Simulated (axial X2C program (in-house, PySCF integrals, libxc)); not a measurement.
**Spin–orbit effects down a group: molecules with P (ions), CCSD**

All values come from calculations with an in-house relativistic program for diatomic molecules, spin-free (one-electron X2C) or two-component (2c: spin–orbit coupling with atomic mean-field Coulomb and Gaunt terms, which also bring small scalar terms), in Dyall basis sets with cores contracted in-house; open shells are unrestricted.

Basis sets: Cs dyall-cv3z, Fr dyall-cv3z, H dyall-v3z, K dyall-cv3z, Li dyall-cv3z, Na dyall-cv3z, P dyall-v3z, Rb dyall-cv3z. Frozen shells (counts by l): PH⁺ P 2s1p, H none, 5 electrons correlated; LiP⁺ P 2s1p, Li 1s, 5 electrons correlated; NaP⁺ P 2s1p, Na 1s, 13 electrons correlated; KP⁺ K 2s1p, P 2s1p, 13 electrons correlated; RbP⁺ Rb 3s2p1d, P 2s1p, 13 electrons correlated; CsP⁺ Cs 4s3p2d, P 2s1p, 13 electrons correlated; FrP⁺ Fr 5s4p3d1f, P 2s1p, 13 electrons correlated. Coupled cluster in natural virtuals with an MP2 remainder. Where the outer core of a metal is frozen, bonds come out longer and ionisation energies lower. Frozen cores can differ along the series, which adds to the trend.

```tsv
molecule	spin-free state	Re (Å)	ωe (cm⁻¹)	De (eV)	2c state	Re 2c (Å)	ωe 2c (cm⁻¹)	De 2c (eV)
PH⁺	M_S = 1/2, Λ = 1	1.429	2388.8	3.36	Ω = 1/2	1.430	2388.3	3.38
LiP⁺	M_S = 3/2, Λ = 0	2.690	241.1	0.37	Ω = 3/2	2.691	241.1	0.37
NaP⁺	M_S = 3/2, Λ = 0	3.057	127.8	0.24	Ω = 3/2	3.058	127.8	0.24
KP⁺	M_S = 3/2, Λ = 0	3.523	83.7	0.15	Ω = 3/2	3.523	83.7	0.15
RbP⁺	M_S = 3/2, Λ = 0	3.708	66.0	0.13	Ω = 3/2	3.708	66.0	0.13
CsP⁺	M_S = 3/2, Λ = 0	3.934	56.0	0.11	Ω = 3/2	3.934	56.0	0.11
FrP⁺	M_S = 3/2, Λ = 0	4.008	52.9	0.10	Ω = 3/2	4.003	53.1	0.10
```

Work out the shifts from the spin-free to the two-component result.



| molecule | 2c state | ΔRe (Å) | Δωe (cm⁻¹) | ΔDe (eV) |
| --- | --- | --- | --- | --- |
| PH⁺ | Ω = 1/2 | 0.001 | -0.5 | 0.02 |
| LiP⁺ | Ω = 3/2 | 0.001 | 0.0 | 0.00 |
| NaP⁺ | Ω = 3/2 | 0.001 | noise | 0.00 |
| KP⁺ | Ω = 3/2 | 0.000 | 0.0 | 0.00 |
| RbP⁺ | Ω = 3/2 | 0.000 | 0.0 | 0.00 |
| CsP⁺ | Ω = 3/2 | 0.000 | 0.0 | 0.00 |
| FrP⁺ | Ω = 3/2 | -0.005 | 0.2 | 0.00 |

Shifts of one unit in the last digit are rounding. Where the truncated virtual spaces of the two runs make Δωe unreliable it is marked noise.

Fragments in 2c: P+ + H, P + Li+, P + Na+, K+ + P, Rb+ + P, Cs+ + P, Fr+ + P. Each entry is the lowest single determinant of a limited PBE0 search at one distance. De goes to single-determinant-based atoms at the same level (for ions the charge split of lowest energy) and is withheld (n/a) where an atom does not fit its ground term or J level. Main or longest-lived isotopes. One determinant is a doubtful description, or other states lie close, for LiP⁺, NaP⁺, KP⁺, RbP⁺, CsP⁺, FrP⁺; these need not be ground states, and all values refer to the states named. With several unpaired electrons the Ω given is that of one determinant, not necessarily of the lowest component. Some light 2c atoms are not at their ground J level, so De misses part of their lowering (0.04 eV or less).

Timing: 14 timed runs behind this (inputs of 2 atoms) took 2 to 51 s of wall time each (median 32 s), on one thread of various Arm Neoverse and Intel Xeon processors (where recorded). Some hosts were shared with other jobs, which can slow a run.
